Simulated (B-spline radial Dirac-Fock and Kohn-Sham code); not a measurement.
Ionisation of each subshell: Lr⁵⁺

System: Lr⁵⁺, configuration 1s2 2s2 2p6 3s2 3p6 3d10 4s2 4p6 4d10 4f14 5s2 5p6 5d10 5f12 6s2 6p6; nuclear rms radius 5.9465 fm (A = 266).

Model: ΔSCF Dirac-Fock with Breit, self-energy and vacuum polarisation, finite nucleus, configuration average. Program: an atomic code on a B-spline grid. Correlation energy is missing from these numbers. Energies are counted from the vacuum level. Subshells whose hole state is unreliable or did not converge are left out.

All terms are in eV, carry their sign (relaxation lowers the binding energy) and add up to the binding energy; ⟨r⟩ is the mean radius of the orbital in the initial state.

```
  subshell  −ε (Koopmans)  relaxation    Breit  self-energy  vacuum polarisation  binding energy  ⟨r⟩ (bohr)
    K (1s)       154251.7     -116.62  -718.66      -550.57               164.81        153030.7       0.011
   L1 (2s)        30400.1      -69.49   -95.13       -98.00                28.97         30166.5       0.047
L2 (2p1/2)        29421.3      -76.35  -158.05       -15.04                 5.22         29177.0       0.037
L3 (2p3/2)        22585.3      -67.44   -75.61        -9.12                -0.79         22432.3       0.049
   M1 (3s)         8085.7      -40.05   -19.82       -22.99                 6.92          8009.8       0.123
M2 (3p1/2)         7634.6      -42.02   -33.16        -4.18                 1.39          7556.6       0.115
M3 (3p3/2)         6000.2      -37.10   -14.84        -2.57                -0.25          5945.5       0.136
M4 (3d3/2)         5307.7      -41.32   -13.99         1.27                -0.28          5253.4       0.117
M5 (3d5/2)         5003.4      -39.82    -9.31         0.54                -0.26          4954.5       0.123
   N1 (4s)         2288.9      -19.57    -4.91        -6.39                 1.94          2260.0       0.265
N2 (4p1/2)         2076.5      -19.90    -8.31        -1.05                 0.38          2047.6       0.262
N3 (4p3/2)         1622.0      -17.30    -3.15        -0.63                -0.09          1600.8       0.301
N4 (4d3/2)         1290.0      -17.86    -2.59         0.39                -0.09          1269.8       0.294
N5 (4d5/2)         1210.4      -17.14    -1.41         0.20                -0.08          1191.9       0.305
   O1 (5s)          604.3       -8.06    -1.21        -1.73                 0.53           593.8       0.539
O2 (5p1/2)          512.9       -7.76    -2.01        -0.24                 0.09           503.0       0.554
O3 (5p3/2)          393.1       -6.22    -0.62        -0.13                -0.03           386.1       0.633
O4 (5d3/2)          257.3       -5.45    -0.39         0.12                -0.03           251.5       0.687
O5 (5d5/2)          239.1       -5.04    -0.13         0.07                -0.02           234.0       0.714
 O6,7 (5f)          83.75       -3.15     0.14         0.07                -0.01           80.80       0.930
   P1 (6s)          144.1       -1.38    -0.25        -0.39                 0.12           142.2       1.158
P2 (6p1/2)          112.0       -1.21    -0.37        -0.04                 0.02           110.4       1.249
P3 (6p3/2)          88.70       -0.71    -0.09        -0.01                -0.01           87.88       1.463
```

For the deepest level, K (1s), the Breit terms make up -0.470 % of the binding energy, QED -0.252 % and orbital relaxation -0.076 %.

Going to the tabulated ground configuration of the next ion removes an electron from O6,7 (5f), computed at 80.80 eV. NIST lists 80 ± 2 eV as the ionisation energy of this species (theoretical), -0.80 eV from the computed value, within the stated uncertainty.
